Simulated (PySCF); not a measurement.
BCl₂, SMILES Cl[B]Cl (connectivity only; charge and spin as stated), charge +1, multiplicity 1. Heavy atoms are numbered as in [Cl:1][B:2][Cl:3].

The structure is a stationary point at PBE-D3(BJ)/def2-TZVP. The multiplicity is an assumed one; other spin states were not compared. The isomer is the one that the SMILES or the coordinates give; other isomers of the formula were not compared.

All values below come from HF/def2-TZVPD run with PySCF.

Mulliken values depend strongly on the basis, most of all with diffuse functions as here. ESP charges are fitted to the potential on shells at 1.4 to 2.0 van der Waals radii. Atomic charges (e), one atom of each kind:

| atom | Mulliken | meta-Löwdin | IAO | ESP fit |
|---|---|---|---|---|
| Cl1 | -0.02 | 0.29 | 0.27 | 0.42 |
| B2 | 1.04 | 0.42 | 0.46 | 0.17 |
